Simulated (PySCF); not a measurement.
Isomers of C5H9NSi, one GFN2-xTB conformer each. Single-point energies are computed at PBE0/pcSseg-1 (PySCF, gas phase, no added dispersion term), electronic only.

Question: Rank them by PBE0/pcSseg-1 energy, lowest first (kJ/mol).
A. `[H]/[N:1]=[CH:2]\[C@H:3]1[CH:4]=[CH:5][CH2:6][SiH2:7]1` with N1–C2–C3–C4 -22°
B. `[CH:1]#[C:2][C@@H:3]1[CH2:4][C@H:5]1[SiH2:6][NH2:7]` with C4–C5–Si6–N7 29°, C5–Si6–N7–H -56° and 168°
C. `[CH2:1]=[C:2]([C:3]#[N:4])[C@H:5]([CH3:6])[SiH3:7]` with C1–C2–C5–C6 -134°
D. `[CH2:1]=[CH:2][Si@H:3]([NH2:4])[CH:5]1[CH:6]=[CH:7]1` with C1–C2–Si3–N4 10°, C2–Si3–N4–H -165° and 59°, C2–Si3–C5–C6 -24°
E. `[N:1]#[C:2][CH2:3]/[CH:4]=[CH:5]/[CH2:6][SiH3:7]` with C2–C3–C4–C5 113°, C4–C5–C6–Si7 -108°
F. `[CH2:1]=[CH:2]/[N:3]=[CH:4]/[C:5](=[CH2:6])[SiH3:7]` with C1–C2–N3–C4 180°, N3–C4–C5–C6 180°
G. `[N:1]#[C:2][CH2:3][CH:4]1[CH2:5][SiH2:6][CH2:7]1` with C2–C3–C4–C5 65°, C3–C4–C5–Si6 134°, C4–C5–Si6–C7 -10°, C5–Si6–C7–C4 10°, C3–C4–C7–Si6 -134°

Answer: G (0.0), A (1.5), E (27.4), C (32.2), F (88.9), B (101.8), D (153.2).

As drawn, the lowest has a four-membered ring and a C≡N group, which the highest lacks; the highest has a three-membered ring, an N–H bond and a C=C bond outside aromatic rings, which the lowest lacks. Neighbours about 10 kJ/mol apart or less (N#CCC1C[SiH2]C1 and [H]/N=C\[C@H]1C=CC[SiH2]1; N#CC/C=C/C[SiH3] and C=C(C#N)[C@H](C)[SiH3]) can change places with a better method, another conformer or zero-point energy. GFN2-xTB itself gives, in the same order: 0.0, 5.8, 17.1, 15.8, 54.9, 54.0, 214.8. Both levels put the same isomer lowest; measured from each level's own lowest isomer, the values differ by up to 61.6 kJ/mol (C=C[Si@H](N)C1C=C1: 214.8 against 153.2).

Question: Which frontier levels, dipoles and rotational constants go with these structures?

Answer: 
```csv
SMILES,"HOMO (eV, PBE0/pcSseg-1)",LUMO (eV),dipole (D),"A, B, C (MHz)"
N#CCC1C[SiH2]C1,-8.37,0.11,4.07,"6147, 1128, 1008"
[H]/N=C\[C@H]1C=CC[SiH2]1,-7.15,0.06,2.83,"3315, 1963, 1529"
N#CC/C=C/C[SiH3],-7.52,-0.30,4.01,"9300, 685.9, 662.4"
C=C(C#N)[C@H](C)[SiH3],-7.74,-1.43,3.83,"2677, 1571, 1468"
C=C/N=C/C(=C)[SiH3],-6.92,-1.90,1.94,"4061, 1246, 964.5"
C#C[C@@H]1C[C@H]1[SiH2]N,-7.07,0.58,1.90,"5384, 1081, 1045"
C=C[Si@H](N)C1C=C1,-6.58,-0.17,0.54,"2944, 1715, 1347"
```

Run times: 7 timed runs behind this (PBE0/pcSseg-1 NMR shielding; inputs of 16 atoms) took 17 to 76 s of wall time each (median 26 s), on one thread of various AMD EPYC, Arm Neoverse and Intel Xeon processors (where recorded). Some hosts were shared with other jobs, which can slow a run.
